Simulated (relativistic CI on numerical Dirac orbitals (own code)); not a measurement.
Energy levels of Mt20+

These numbers are calculated, not measured: Dirac-Coulomb-Breit CI, KLI orbitals optimised for each configuration, a model potential for QED, unscaled Slater integrals (own radial code, finite nucleus).

Configurations in the expansion (outside the closed core [Xe] 4f14 5d10): 5f⁸6s²6p, 5f¹⁰6s, 5f⁸6s²7s, 5f⁸6s²8s. The list is cut by size and lacks configurations that can hold low levels.

| No. | Configuration | Term | J | E (cm⁻¹) | % | Landé g | jj configuration (%) |
| --- | --- | --- | --- | --- | --- | --- | --- |
| 1 | 5f⁸6s²6p | ⁶F° | 11/2 | 0.0 | 25 | 1.379 | 5f7/2^2 6p1/2 (67) |
| 2 | 5f⁸6s²6p | ⁴D° | 7/2 | 8526.4 | 18 | 1.380 | 5f7/2^2 6p1/2 (78) |
| 3 | 5f⁸6s²6p | ⁶G° | 13/2 | 8636.1 | 29 | 1.276 | 5f7/2^2 6p1/2 (71) |
| 4 | 5f⁸6s²6p | ⁴F° | 9/2 | 14446.7 | 22 | 1.240 | 5f7/2^2 6p1/2 (79) |
| 5 | 5f⁸6s²6p | ⁴P° | 3/2 | 24457.1 | 17 | 1.411 | 5f7/2^2 6p1/2 (67) |
| 6 | 5f⁸6s²6p | ⁸F° | 9/2 | 25192.7 | 21 | 1.460 | 5f5/2^5 5f7/2^3 6p1/2 (73) |
| 7 | 5f⁸6s²6p | ⁶F° | 5/2 | 27674.9 | 19 | 1.181 | 5f7/2^2 6p1/2 (61) |
| 8 | 5f⁸6s²6p | ⁶G° | 11/2 | 33592.6 | 16 | 1.211 | 5f5/2^5 5f7/2^3 6p1/2 (59) |
| 9 | 5f⁸6s²6p | ⁶D° | 5/2 | 35462.3 | 25 | 1.514 | 5f5/2^5 5f7/2^3 6p1/2 (69) |
| 10 | 5f⁸6s²6p | ⁶F° | 1/2 | 39206.4 | 35 | -0.465 | 5f5/2^5 5f7/2^3 6p1/2 (47) |
| 11 | 5f⁸6s²6p | ⁸G° | 7/2 | 39942.5 | 19 | 1.208 | 5f5/2^5 5f7/2^3 6p1/2 (73) |
| 12 | 5f⁸6s²6p | ⁴L° | 13/2 | 44378.2 | 15 | 1.079 | 5f5/2^5 5f7/2^3 6p1/2 (67) |
| 13 | 5f⁸6s²6p | ⁶F° | 11/2 | 46615.2 | 19 | 1.260 | 5f5/2^5 5f7/2^3 6p1/2 (73) |
| 14 | 5f⁸6s²6p | ⁶F° | 3/2 | 48141.9 | 27 | 1.108 | 5f5/2^5 5f7/2^3 6p1/2 (68) |
| 15 | 5f⁸6s²6p | ⁶D° | 1/2 | 49330.9 | 37 | 2.705 | 5f5/2^5 5f7/2^3 6p1/2 (57) |
| 16 | 5f⁸6s²6p | ⁴I° | 9/2 | 53766.9 | 17 | 1.029 | 5f5/2^5 5f7/2^3 6p1/2 (75) |
| 17 | 5f⁸6s²6p | ⁴G° | 7/2 | 54956.0 | 12 | 1.196 | 5f5/2^5 5f7/2^3 6p1/2 (65) |
| 18 | 5f⁸6s²6p | ⁴I° | 15/2 | 57488.5 | 17 | 1.085 | 5f5/2^5 5f7/2^3 6p1/2 (94) |
| 19 | 5f⁸6s²6p | ⁴L° | 19/2 | 59003.5 | 26 | 1.125 | 5f5/2^5 5f7/2^3 6p1/2 (89) |
| 20 | 5f⁸6s²6p | ⁴M° | 21/2 | 59368.9 | 33 | 1.095 | 5f5/2^5 5f7/2^3 6p1/2 (91) |
| 21 | 5f⁸6s²6p | ⁴H° | 13/2 | 61370.1 | 18 | 1.150 | 5f5/2^5 5f7/2^3 6p1/2 (89) |
| 22 | 5f⁸6s²6p | ⁴K° | 17/2 | 62890.8 | 17 | 1.094 | 5f5/2^5 5f7/2^3 6p1/2 (86) |
| 23 | 5f⁸6s²6p | ⁴I° | 11/2 | 63155.3 | 13 | 1.072 | 5f5/2^5 5f7/2^3 6p1/2 (81) |
| 24 | 5f⁸6s²6p | ⁶D° | 7/2 | 63980.5 | 17 | 1.404 | 5f5/2^4 5f7/2^4 6p1/2 (65) |
| 25 | 5f⁸6s²6p | ⁶G° | 9/2 | 65566.4 | 13 | 1.173 | 5f5/2^5 5f7/2^3 6p1/2 (84) |
| 26 | 5f⁸6s²6p | ⁴G° | 5/2 | 68039.1 | 29 | 0.734 | 5f5/2^5 5f7/2^3 6p1/2 (76) |
| 27 | 5f⁸6s²6p | ⁴H° | 7/2 | 68434.8 | 18 | 0.977 | 5f5/2^5 5f7/2^3 6p1/2 (75) |
| 28 | 5f⁸6s²6p | ⁴I° | 13/2 | 69707.4 | 16 | 1.050 | 5f5/2^5 5f7/2^3 6p1/2 (82) |
| 29 | 5f⁸6s²6p | ⁴I° | 15/2 | 70846.2 | 23 | 1.110 | 5f5/2^5 5f7/2^3 6p1/2 (90) |
| 30 | 5f⁸6s²6p | ⁶D° | 3/2 | 71111.7 | 24 | 1.589 | 5f5/2^4 5f7/2^4 6p1/2 (55) |

Energies count from the lowest computed level; ° marks odd parity. Filled j subshells are mostly left out of the jj labels.

The mean weight of the leading LS term, summed over parents, in these 30 levels is 21 %, and that of the leading jj configuration (from the same eigenvectors) 74 %, so jj coupling describes them better and the LS labels are nominal.

At this charge energies of transitions that change n are usually good to better than 1 %, and those within a shell (Δn = 0) to a few per cent. Terms inside the open d or f shell come out 10 to 20 % too wide with unscaled integrals.

LS names give the leading component of a level, which can be under half, so a name can repeat, a term be missing and a line seem to break the LS rules.

Cost: the calculation behind this took 2.8 s (wall time) on one thread (processor not recorded).
